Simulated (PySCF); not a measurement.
# Electron correlation in Pd⁺ (palladium, charge +1)

[Kr] 4d8 5s1, high-spin 4F determinant (an excited configuration). Calculation: PySCF 2.14, in x2c-TZVPPall with one added diffuse shell each of s, p, d, f type (9s7p7d3f1g, 95 functions); scalar relativity by spin-free X2C-1e. Frozen: [Kr]; 9 electrons correlated.

| level | correlation energy (mhartree) |
| --- | --- |
| CCSD | -243.07 |
| (T) | -7.20 |
| CCSD(T) | -250.27 |

Diagnostics: T1 = 0.0088, D1 = 0.0341, largest double amplitude 0.016.

Problem. Is a single reference adequate?

Solution. Yes, within this model without spin-orbit coupling: T1 lies below 0.03 and no double amplitude reaches 0.07.
